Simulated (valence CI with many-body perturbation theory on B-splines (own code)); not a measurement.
**Fm35+: E2, M1 decay**

Calculated by valence CI with perturbative core correlation (CI+MBPT): five valence electrons over a frozen Dirac-Fock core [Kr] 4d10 4f14, a basis of 9 s, 9 p, 8 d, 6 f, 3 g, 1 h functions for each j, with the one-electron correlation potential Σ1 (screened to all orders), the two-electron term Σ2, the three-electron term Σ3, Breit, model QED; selected single and double excitations, second order for the rest (own B-spline code, finite nucleus).

The last digits are not significant, and no measured levels were compared; by estimate large intervals hold to a few tenths of a per cent, small ones and those within an open d or f shell to about a per cent. The list stops below the first excitations out of the core.

Lines 1 to 6 of 6 in falling wavelength, among levels below 1970000 cm⁻¹, chosen from the decays that carry over 1 % of a level's rate. Wavelengths and rates use the calculated energies. Electric multipoles are in the length gauge, E1 and E2 with the static RPA response of the core. S is in atomic units (e²a₀⁴ for E2 and M2, e²a₀⁶ for E3), for M1 in squared Bohr magnetons. Weak lines are less certain than strong ones. Lines between different terms over intervals too small for the method are left out, as are lines whose strength nearly cancels.

Levels are named by their leading jj configuration (3d3/2^4 stands for four electrons in 3d with j = 3/2), which in mixed levels can hold well under half, so a name can repeat and another be missing.

| λ vac (nm) | Upper | Lower | Type | A (s⁻¹) | S (a.u.) |
| --- | --- | --- | --- | --- | --- |
| 10.51 | (5s^2 5p1/2 5p3/2^2) J=3/2 | (5s^2 5p1/2^2 5p3/2) J=3/2 | M1 | 1.49e+07 | 2.56e+00 |
| 10.51 | (5s^2 5p1/2 5p3/2^2) J=3/2 | (5s^2 5p1/2^2 5p3/2) J=3/2 | E2 | 8.06e+05 | 3.69e-02 |
| 10.18 | (5s^2 5p1/2 5p3/2^2) J=5/2 | (5s^2 5p1/2^2 5p3/2) J=3/2 | E2 | 3.08e+06 | 1.80e-01 |
| 10.18 | (5s^2 5p1/2 5p3/2^2) J=5/2 | (5s^2 5p1/2^2 5p3/2) J=3/2 | M1 | 2.54e+06 | 5.97e-01 |
| 9.782 | (5s^2 5p1/2 5p3/2^2) J=1/2 | (5s^2 5p1/2^2 5p3/2) J=3/2 | M1 | 8.54e+06 | 5.92e-01 |
| 9.782 | (5s^2 5p1/2 5p3/2^2) J=1/2 | (5s^2 5p1/2^2 5p3/2) J=3/2 | E2 | 2.61e+06 | 4.17e-02 |

The run behind this took 2.8 min on one thread of Arm Neoverse V1. The host was shared with other jobs, which can slow a run.
